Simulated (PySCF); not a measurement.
## Broadened absorption spectrum of C2H7F3O2Si3

Compound: C2H7F3O2Si3.
Bonds: O1–C2 (double), C2–Si3, Si3–Si4, Si4–O5, O5–Si6, C2–C7, C7–F8, C7–F9, C7–F10. Hydrogens: H11, H12 on Si3; H13, H14 on Si4; H15, H16, H17 on Si6.

The calculation used PySCF 2.14.0, density-fitted response routines, TDDFT B3LYP/def2-SVPD, vertical, gas phase, core orbitals frozen in the response. One conformer (not necessarily the lowest) at the PBE0-D3(BJ)/def2-SVP geometry, without solvent, vibrations or thermal averaging. Torsions of this conformer, `[O:1]=[C:2]([SiH2:3][SiH2:4][O:5][SiH3:6])[C:7]([F:8])([F:9])[F:10]`: O1–C2–Si3–Si4 -82°, C2–Si3–Si4–O5 179°, Si3–Si4–O5–Si6 58°, O1–C2–C7–F8 10°.

Computed states:

```csv
state,E (eV),f
S1,3.38,0.0069
S2,4.91,0.082
S3,5.57,0.0034
S4,5.73,0.046
S5,6.26,0.0005
S6,6.32,0.069
S7,6.41,0.0010
S8,6.58,0.0069
S9,6.77,0.0001
S10,6.79,0.0025
```

Each state is given a Gaussian of 0.25 eV full width at half maximum, with ε(max) = 2.175×10⁸ f / Δν̃ (Δν̃ the width in cm⁻¹). The width is an assumption, not a result. The curve ends short of the highest state used, and states not computed would add to its high-energy end.

Question: What does the envelope look like, and where are its maxima?

Answer: 
```json
{"E (eV)": "3.00", "ε (L mol⁻¹ cm⁻¹)": "1"}
{"E (eV)": "3.09", "ε (L mol⁻¹ cm⁻¹)": "19"}
{"E (eV)": "3.18", "ε (L mol⁻¹ cm⁻¹)": "133"}
{"E (eV)": "3.28", "ε (L mol⁻¹ cm⁻¹)": "490"}
{"E (eV)": "3.37", "ε (L mol⁻¹ cm⁻¹)": "742"}
{"E (eV)": "3.46", "ε (L mol⁻¹ cm⁻¹)": "547"}
{"E (eV)": "3.55", "ε (L mol⁻¹ cm⁻¹)": "197"}
{"E (eV)": "3.64", "ε (L mol⁻¹ cm⁻¹)": "35"}
{"E (eV)": "3.73", "ε (L mol⁻¹ cm⁻¹)": "3"}
{"E (eV)": "3.82", "ε (L mol⁻¹ cm⁻¹)": "0"}
{"E (eV)": "3.91", "ε (L mol⁻¹ cm⁻¹)": "0"}
{"E (eV)": "4.00", "ε (L mol⁻¹ cm⁻¹)": "0"}
{"E (eV)": "4.10", "ε (L mol⁻¹ cm⁻¹)": "0"}
{"E (eV)": "4.19", "ε (L mol⁻¹ cm⁻¹)": "0"}
{"E (eV)": "4.28", "ε (L mol⁻¹ cm⁻¹)": "0"}
{"E (eV)": "4.37", "ε (L mol⁻¹ cm⁻¹)": "0"}
{"E (eV)": "4.46", "ε (L mol⁻¹ cm⁻¹)": "1"}
{"E (eV)": "4.55", "ε (L mol⁻¹ cm⁻¹)": "33"}
{"E (eV)": "4.64", "ε (L mol⁻¹ cm⁻¹)": "392"}
{"E (eV)": "4.73", "ε (L mol⁻¹ cm⁻¹)": "2273"}
{"E (eV)": "4.82", "ε (L mol⁻¹ cm⁻¹)": "6420"}
{"E (eV)": "4.92", "ε (L mol⁻¹ cm⁻¹)": "8757"}
{"E (eV)": "5.01", "ε (L mol⁻¹ cm⁻¹)": "5424"}
{"E (eV)": "5.10", "ε (L mol⁻¹ cm⁻¹)": "1637"}
{"E (eV)": "5.19", "ε (L mol⁻¹ cm⁻¹)": "241"}
{"E (eV)": "5.28", "ε (L mol⁻¹ cm⁻¹)": "26"}
{"E (eV)": "5.37", "ε (L mol⁻¹ cm⁻¹)": "77"}
{"E (eV)": "5.46", "ε (L mol⁻¹ cm⁻¹)": "421"}
{"E (eV)": "5.55", "ε (L mol⁻¹ cm⁻¹)": "1610"}
{"E (eV)": "5.64", "ε (L mol⁻¹ cm⁻¹)": "3887"}
{"E (eV)": "5.74", "ε (L mol⁻¹ cm⁻¹)": "5080"}
{"E (eV)": "5.83", "ε (L mol⁻¹ cm⁻¹)": "3147"}
{"E (eV)": "5.92", "ε (L mol⁻¹ cm⁻¹)": "967"}
{"E (eV)": "6.01", "ε (L mol⁻¹ cm⁻¹)": "264"}
{"E (eV)": "6.10", "ε (L mol⁻¹ cm⁻¹)": "973"}
{"E (eV)": "6.19", "ε (L mol⁻¹ cm⁻¹)": "3758"}
```

Maxima: 367 nm (3.38 eV), ε about 740, made up of S1 (100%); 253 nm (4.91 eV), ε about 8800, made up of S2 (100%); 217 nm (5.72 eV), ε about 5100, made up of S4 (97%) (ε in L mol⁻¹ cm⁻¹; maxima over ε = 5, shares over 10%). At its high-energy end, 6.19 eV, the curve is still rising (ε about 3800, from S6).

Question: On this curve, what absorbance would a 10⁻⁵ mol/L sample give at 222 nm over a 1 cm path?

Answer: 222 nm is 5.585 eV, where ε is about 2400 L mol⁻¹ cm⁻¹, so A = ε c l ≈ 0.024 (Beer–Lambert, with the gas-phase spectrum and the assumed width).

Question: What would ε be at 4.91 eV, the highest of these maxima, with half the width (0.125 eV)?

Answer: About 17600 L mol⁻¹ cm⁻¹ against 8840, a factor of about 1.99; a lone state at its own centre would give exactly 2.

Question: Coming from long wavelengths, where does ε first pass 100 L mol⁻¹ cm⁻¹?

Answer: At about 392 nm (3.17 eV), 0.21 eV below S1.

All these states lie below the vertical ionisation energy of 9.55 eV (ΔSCF).

The TDDFT B3LYP/def2-SVPD run behind this (17 atoms in its input) needed 16 min on one thread of Intel Xeon at 2.5 GHz, with a peak memory of 1.3 GiB. The host was shared, so the time is rough.
